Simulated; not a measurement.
Abstraction of H: C2H8InN + C2H7Si2 → C2H7InN + C2H8Si2

Gas-phase species: C2H8InN `C[N](C)[InH2]`, singlet; C2H7Si2 `[SiH2]/C=C/[SiH3]`, doublet; C2H7InN `[CH2][N](C)[InH2]`, doublet; C2H8Si2 `[SiH3]/C=C/[SiH3]`, singlet. A radical takes H: the energy is the difference in strength between the C–H bond broken and the Si–H bond made.

Shapes, held fixed at every level: PBE0-D4/def2-TZVP. Flexible molecules stand in one conformer, not always the lowest. Programs: an electronic-structure code. Electronic energies: no zero-point or thermal term.

Question: Estimate ΔE of this reaction.

Answer: B2PLYP/def2-TZVPP gives ΔE = -25.2 kJ/mol; the levels span -41.6 to -8.2. The median of the levels is -25.6. No measured value is set beside it here. Spin contamination: C2H7Si2 (⟨S²⟩ up to 0.91), C2H7InN (⟨S²⟩ up to 0.78). Open shells run unrestricted. For atoms past krypton def2 sets carry core potentials with scalar relativity. Outer-core shells of In are correlated, in sets that cover them unevenly. Core time is wall time times threads, on shared x86 and Arm servers, and rough.

| level | kind | ΔE (kJ/mol) | core time (sum over the molecules) |
| --- | --- | --- | --- |
| HF/def2-SVP | Hartree–Fock | -41.6 | – |
| PBE-D4/def2-TZVPP | GGA | -9.5 | 52 s |
| B3LYP-D4/def2-TZVPP | global hybrid | -25.6 | 1.8 min |
| BHLYP-D4/def2-TZVPP | global hybrid | -27.1 | 89 s |
| PBE0-D4/def2-TZVPP | global hybrid | -8.2 | 1.9 min |
| wB97M-V/def2-TZVPP | range-separated hybrid | -28.7 | 7.4 min |
| B2PLYP/def2-TZVPP | double hybrid | -25.2 | 5.5 min |

Timing: 31 timed runs behind this (inputs of 11 to 12 atoms) needed 1.9 s to 2.3 min of wall time each (median 5.5 s), on 2 to 4 threads of various AMD EPYC and Arm Neoverse processors (where recorded), plus one NVIDIA H100 GPU for one of the runs. Some hosts and some GPUs were shared, and the program was a development build.
